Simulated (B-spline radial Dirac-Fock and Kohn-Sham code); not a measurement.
# Compton profile of Md⁶⁵⁺

System: the Md⁶⁵⁺ ion, [Ar] 3d10 4s2 4p6.

Method: the impulse approximation on relativistic Hartree-Fock (Dirac-Fock) wave functions, averaged over the configuration. Computed with a radial atomic solver. pz is in atomic units of momentum; subshell profiles are per electron, for a selection of subshells; open shells are spread over both j values by their weights.

```
 pz   J total  J 1s1/2   J 3d3/2   J 4p1/2   J 4p3/2
  0     1.146  0.00635    0.0210    0.0536    0.0583
0.6     1.143  0.00635    0.0210    0.0536    0.0583
0.8     1.140  0.00635    0.0210    0.0536    0.0583
  1     1.137  0.00635    0.0210    0.0536    0.0583
1.2     1.134  0.00635    0.0210    0.0536    0.0582
1.4     1.129  0.00635    0.0210    0.0535    0.0582
1.6     1.124  0.00635    0.0210    0.0535    0.0581
1.8     1.118  0.00635    0.0210    0.0534    0.0580
  2     1.112  0.00635    0.0210    0.0533    0.0578
2.5     1.092  0.00635    0.0210    0.0528    0.0571
  3     1.068  0.00634    0.0210    0.0520    0.0559
  4     1.008  0.00633    0.0210    0.0492    0.0518
  5    0.9361  0.00632    0.0210    0.0446    0.0453
  7    0.7801  0.00629    0.0209    0.0314    0.0287
 10    0.5965  0.00622    0.0203    0.0130    0.0104
 15    0.4261  0.00607    0.0173   0.00515   0.00626
 20    0.2896  0.00586    0.0125   0.00444   0.00401
 30    0.1307  0.00531   0.00461  0.000856  0.000584
 40   0.06840  0.00467   0.00143  0.000311  0.000472
 60   0.02426  0.00337  0.000150  0.000232  0.000203
100  0.006153  0.00156  4.60e-06  4.60e-05  1.86e-05
```

J(0) = 1.146. The 4p3/2 subshell gives the largest part, 20 %.

Mean momentum ⟨p⟩ by subshell (a.u.): 1s1/2 135, 2s1/2 47.9, 2p1/2 61.6, 2p3/2 46.3, 3s1/2 23.8, 3p1/2 28.1, 3p3/2 23.7, 3d3/2 28.2, 3d5/2 27.0, 4s1/2 14.5, 4p1/2 16.2, 4p3/2 14.6.
